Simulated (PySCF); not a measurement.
**A run with a changed setting**

The sound run of Ce(NCS)4 (singlet) uses PySCF 2.14.0, RKS TPSS, Ce lcecp-2-SVP with ECP46, N def2-SVP, C def2-SVP, S def2-SVP; non-relativistic Hamiltonian with scalar-relativistic core potentials where named; density fitting; no spin-orbit coupling, grid (50, 194), threshold 1e-8 and 55 cycles at the relaxed geometry. This run, with dm0 from free metal ions and neutral atoms, differs:

```python
mol = gto.M(atom='''
Ce    -0.00000    -0.00000     0.00000
N      1.27626     1.27626     1.27626
C      1.98005     1.98005     1.98005
S      2.89331     2.89331     2.89331
N     -1.27626    -1.27626     1.27626
C     -1.98005    -1.98005     1.98005
S     -2.89331    -2.89331     2.89331
N      1.27626    -1.27626    -1.27626
C      1.98005    -1.98005    -1.98005
S      2.89331    -2.89331    -2.89331
N     -1.27626     1.27626    -1.27626
C     -1.98005     1.98005    -1.98005
S     -2.89331     2.89331    -2.89331''',
    basis={'Ce': 'lcecp-2-SVP', 'N': 'def2-SVP', 'C': 'def2-SVP', 'S': 'def2-SVP'},
    ecp={'Ce': 'lcecp-2-SVP'},
    charge=0, spin=0)
mf = dft.RKS(mol, xc='TPSS')
mf.grids.atom_grid = (15, 26)  # f atoms: unpruned
mf = mf.density_fit()  # fitting sets: Ce AutoAux, N def2-universal-JKFIT, C def2-universal-JKFIT, S def2-universal-JKFIT
mf.conv_tol = 1e-08; mf.max_cycle = 55
mf.kernel(dm0)
mf.nuc_grad_method().kernel()
```

**Question.** What was changed, and how did it end?

**Answer.** The integration grid was changed. It converged in 13 cycles, 2.755 eV from the sound run, largest force component 1.85 eV/Å. These settings are unsound on purpose: the numbers aren't the compound's.
```
init E= -2023.07208315243
cycle= 1 E= -1995.13628019884  delta_E= 27.9  |g|= 4.87  |ddm|= 6.31
cycle= 2 E= -1895.989444106  delta_E= 99.1  |g|=   12  |ddm|=   97
cycle= 3 E= -2001.71913627494  delta_E= -106  |g|= 1.31  |ddm|= 96.8
cycle= 4 E= -1997.36765359082  delta_E= 4.35  |g|= 3.78  |ddm|=  5.2
cycle= 5 E= -2002.26090929374  delta_E= -4.89  |g|= 0.33  |ddm|= 3.93
...
cycle= 11 E= -2002.29289326536  delta_E= -2.03e-06  |g|= 0.000361  |ddm|= 0.00291
cycle= 12 E= -2002.29289331521  delta_E= -4.99e-08  |g|= 2.22e-05  |ddm|= 0.00056
cycle= 13 E= -2002.29289331532  delta_E= -1.07e-10  |g|= 1.31e-05  |ddm|= 5.86e-05
Extra cycle  E= -2002.29289331413  delta_E= 1.19e-09  |g|= 5.8e-05  |ddm|= 8.51e-05
converged SCF energy = -2002.29289331413
```

Run from Python with OMP_NUM_THREADS=4; the lines above give its settings. Where DIIS fails, smearing, a level shift and second-order steps follow.
It took 7.2 s on 4 threads of AMD EPYC 9R45 96-Core Processor (Zen 5) (shared host).

No frequency check is given that shows the relaxed geometry to be a minimum.
